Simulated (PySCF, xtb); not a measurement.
CH10N2Si3, SMILES C[Si@H]1N[Si@@H](N)[SiH2]1.

xtb with GFN2-xTB at its own geometry gives an orbital gap of 3.69 eV and a dipole moment of 1.55 D.

Geometry optimised at PBE0-D3(BJ)/def2-SVP. The structure was generated by enumeration; whether it is a known compound was not checked. The values are those of a single conformer.

### Question
What does PBE/def2-TZVP (PySCF) give? (The exact figures need the calculation; the answer reports its results.)

### Answer
gap 4.48 eV (levels -5.42 and -0.95 eV), dipole 1.82 D.
